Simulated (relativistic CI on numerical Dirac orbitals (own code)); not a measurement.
# Radial parameters of Og116+

Method of calculation: Dirac-Coulomb-Breit CI, orbitals from a KLI potential per configuration, model QED, unscaled Slater integrals (own radial code, finite nucleus).

Slater integrals F^k, G^k are unscaled and averaged over j, outside the closed core (none); ζ comes from projecting the Hamiltonian with its Breit term on Σ l·s of the shell.

- 1s 2s: G^0(1s,2s) = 1.5882e+06 cm⁻¹; <r>(1s) = 0.008737, <r^2>(1s) = 0.0001134, <r>(2s) = 0.03466, <r^2>(2s) = 0.001495 (bohr units).
- 1s 2p: G^1(1s,2p) = 1.0836e+06, ζ(2p) = 8.8939e+07 cm⁻¹; <r>(1s) = 0.008737, <r^2>(1s) = 0.0001134, <r>(2p) = 0.03491, <r^2>(2p) = 0.00156 (bohr units).
- 1s 3s: G^0(1s,3s) = 392230 cm⁻¹; <r>(1s) = 0.00873, <r^2>(1s) = 0.0001132, <r>(3s) = 0.0864, <r^2>(3s) = 0.008712 (bohr units).

Averages of the first 10 configurations, taken without configuration mixing, which lowers the lowest level and can move excited configurations by several eV; other configurations of the list can lie among them:

| Configuration | Parity | States | Average energy above the lowest level (eV) |
| --- | --- | --- | --- |
| 1s2 | even | 1 | 4 |
| 1s 2s | even | 4 | 178061 |
| 1s 2p | odd | 12 | 188788 |
| 1s 3s | even | 4 | 216261 |
| 1s 3p | odd | 12 | 219444 |
| 1s 3d | even | 20 | 221656 |
| 1s 4s | even | 4 | 228817 |
| 1s 4p | odd | 12 | 230123 |
| 1s 4d | even | 20 | 231042 |
| 1s 4f | odd | 28 | 231313 |

A run of the calculation behind this took 3 s (wall time) on one thread (processor not recorded).
